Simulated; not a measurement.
[Fe(1,2-C2B9H11)2]2- (C4H22B18Fe²⁻) was relaxed with r2SCAN-D4 (def2-SVP) in these states: charge -2 singlet, charge -2 triplet. The geometries follow in no particular order.

Single mean-field runs in def2-SVP are fitted with def2-universal-jkfit. A multiply charged anion in the gas phase is held together partly by the finite basis. Removing one electron lowers the energy by 0.21 eV at PBE0-D4/def2-TZVP, so it isn't bound.

A:

Cartesian coordinates in Å:
```
Fe 0.000 0.001 0.000
C 0.770 -0.160 2.129
B -0.874 1.716 0.968
B 0.766 2.315 3.294
B -0.882 1.892 2.739
B 0.173 0.666 3.477
B 1.789 2.363 1.812
C -0.700 0.358 1.995
B 1.809 0.935 2.874
B 0.775 2.029 0.374
B 1.767 0.706 1.088
B 0.129 2.976 1.764
H 0.907 -1.232 2.289
H -1.957 1.980 0.496
H 0.962 2.993 4.280
H -1.908 2.158 3.321
H -0.115 0.055 4.478
H 2.769 3.079 1.763
H -1.501 -0.365 2.168
H 2.737 0.515 3.525
H 1.073 2.647 -0.635
H 2.784 0.199 0.668
H -0.152 4.154 1.671
C 0.699 -0.357 -1.996
B -1.767 -0.707 -1.087
B -0.766 -2.316 -3.294
B -1.809 -0.936 -2.873
B -0.174 -0.666 -3.477
B -0.127 -2.975 -1.764
C -0.772 0.160 -2.130
B 0.882 -1.891 -2.740
B -0.773 -2.028 -0.374
B 0.875 -1.714 -0.969
B -1.789 -2.364 -1.811
H 1.499 0.367 -2.170
H -2.784 -0.200 -0.667
H -0.961 -2.994 -4.279
H -2.738 -0.517 -3.524
H 0.112 -0.056 -4.478
H 0.154 -4.153 -1.670
H -0.910 1.232 -2.290
H 1.908 -2.157 -3.322
H -1.071 -2.646 0.636
H 1.959 -1.978 -0.497
H -2.768 -3.081 -1.761
```

B:

```tsv
atom	x (Å)	y (Å)	z (Å)
Fe1	-0.001	0.002	-0.001
C2	-0.994	0.008	-1.760
B3	0.033	-2.072	-0.297
B4	-0.356	-2.291	-3.169
B5	-1.036	-2.732	-1.585
B6	-1.709	-1.377	-2.491
B7	1.134	-1.353	-2.863
C8	-1.366	-1.248	-0.809
B9	-0.380	-0.515	-3.265
B10	1.391	-1.228	-1.083
B11	0.689	0.144	-1.976
B12	0.724	-2.735	-1.816
H13	-1.687	0.851	-1.785
H14	0.030	-2.738	0.713
H15	-0.533	-2.981	-4.150
H16	-1.758	-3.677	-1.364
H17	-2.858	-1.312	-2.854
H18	2.052	-1.371	-3.657
H19	-2.294	-1.195	-0.235
H20	-0.628	0.136	-4.253
H21	2.541	-1.260	-0.674
H22	1.197	1.202	-2.271
H23	1.338	-3.782	-1.830
C24	1.365	1.249	0.807
B25	-0.693	-0.142	1.972
B26	0.359	2.287	3.171
B27	0.379	0.510	3.261
B28	1.709	1.372	2.489
B29	-0.722	2.737	1.821
C30	0.991	-0.009	1.756
B31	1.038	2.731	1.588
B32	-1.392	1.234	1.084
B33	-0.034	2.077	0.299
B34	-1.133	1.353	2.864
H35	2.292	1.196	0.232
H36	-1.202	-1.200	2.265
H37	0.537	2.975	4.154
H38	0.628	-0.144	4.248
H39	2.858	1.304	2.851
H40	-1.334	3.786	1.839
H41	1.684	-0.854	1.778
H42	1.761	3.676	1.369
H43	-2.542	1.268	0.677
H44	-0.030	2.746	-0.709
H45	-2.051	1.370	3.659
```

Task: Judge from the bond lengths which geometry belongs to which state (an estimate).

Result: A is the charge -2 triplet (Fe1–C30 2.271 Å, Fe1–C2 2.270 Å, Fe1–C24 2.144 Å); B is the charge -2 singlet (Fe1–C30 2.018 Å, Fe1–C2 2.019 Å, Fe1–C24 2.019 Å).

At r2SCAN-D4/def2-SVP the highest occupied level of the charge -2 triplet lies above zero (up to 2.68 eV). It is a level of α spin, whose loss leaves a doublet; that state wasn't run at this geometry and level. The electron is either unbound and held by the finite basis, or the level is raised by self-interaction error. At r2SCAN-D4/def2-SVP the highest occupied level of the charge -2 singlet lies above zero (up to 2.02 eV). Energy differences disagree on whether the electron is bound (positive means bound): -0.08 eV (vertical, to the charge -1 doublet, at LC-ωPBE (ω = 0.30 bohr⁻¹)/def2-SVP), but 0.30 eV at LDA (SPW92)/def2-TZVP. The restricted singlet is unstable towards broken spin symmetry in Hartree–Fock (as tested in another run); at r2SCAN-D4/def2-SVP this wasn't settled. At PBE0-D4/def2-TZVP a singlet lies 0.53 eV below the charge -2 triplet.

Of two timed runs behind this (r2SCAN-D4/def2-SVP relaxation; inputs of 45 atoms), the shorter needed 31 s of wall time and the longer 2.7 min, on one NVIDIA H100 GPU, with 2 threads of AMD EPYC 7R13. Launch command: `dft run in.yaml --threads 2 --pin off --events-out ev --progress --plain --max-ram 22528MiB --backend cuda --devices 0, --max-vram 18GiB`. The hosts and some GPUs were shared with other jobs. The program was a development build.
